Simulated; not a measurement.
All-electron atom: the berkelium ion Bk3+ in [Hg] 5f8.5 6p5.5 (fractional occupations, a model configuration).

All-electron calculation, Dirac Kohn-Sham, PBE, spin-unpolarised, spherical densities, point nucleus; open shells fill j = l - 1/2 first. Program: a radial shooting solver on a logarithmic mesh with Libxc functionals.

Energy parts (Ry):
total: -64454.7495
kinetic: 81747.2975
electron-nucleus: -168806.2551
Hartree: 23661.1030
exchange-correlation: -1056.8949

Orbitals (lengths in bohr, moments of r in powers of bohr; r(90%) holds 90 % of the orbital's charge):
orbital  occ.  eigenvalue (Ry)      <r^2>   <1/r>      <r>  r(90%)
1s1/2       2        -9704.557  0.0002239   136.2  0.01257  0.0234
2s1/2       2        -1851.199   0.003270   34.81  0.05193  0.0826
2p1/2       2        -1787.215   0.002228   34.64  0.04175  0.0712
2p3/2       4        -1419.532   0.003388   24.24  0.05270  0.0857
3s1/2       2        -476.5089    0.02122   12.56   0.1356   0.201
3p1/2       2        -447.5894    0.01897   12.44   0.1270   0.193
3p3/2       4        -361.6790    0.02503   9.677   0.1467   0.220
3d3/2       4        -317.2031    0.01865   9.581   0.1261   0.196
3d5/2       6        -300.3491    0.02024   9.058   0.1317   0.203
4s1/2       2        -126.5197    0.09730   5.385   0.2933   0.420
4p1/2       2        -113.3193    0.09648   5.265   0.2909   0.422
4p3/2       4        -90.32659     0.1228   4.319   0.3288   0.474
4d3/2       4        -69.72918     0.1205   4.144   0.3234   0.478
4d5/2       6        -65.58885     0.1286   3.960   0.3344   0.494
4f5/2       6        -38.46031     0.1186   3.712   0.3190   0.491
4f7/2       8        -37.33396     0.1224   3.643   0.3243   0.499
5s1/2       2        -30.20934     0.4046   2.425   0.6015   0.848
5p1/2       2        -24.89317     0.4346   2.309   0.6220   0.884
5p3/2       4        -19.11532     0.5537   1.951   0.7023   0.998
5d3/2       4        -11.40293     0.6807   1.731   0.7741    1.12
5d5/2       6        -10.54420     0.7305   1.659   0.8019    1.17
5f5/2       6         -2.29278      1.641   1.143    1.163    1.86
5f7/2     2.5         -2.17994      1.743   1.111    1.197    1.92
6s1/2       2         -5.96213      1.946   1.017    1.320    1.87
6p1/2       2         -4.38735      2.406  0.9050    1.464    2.10
6p3/2     3.5         -3.44527      3.243  0.7574    1.700    2.45
6d3/2       0         -1.73311      6.268  0.5364    2.349    3.48
6d5/2       0         -1.65960      6.775  0.5134    2.444    3.61
7s1/2       0         -1.72404      10.38  0.4153    3.061    4.31
7p1/2       0         -1.35203      13.67  0.3612    3.509    4.95
7p3/2       0         -1.18749      17.01  0.3232    3.914    5.51

The highest occupied level is 5f7/2 at -29.660 eV. The density falls to 0.001 e/bohr^3 at r = 3.43 bohr.

Time and hardware: the calculation behind this took 0.28 s of wall time on one thread (processor not recorded).
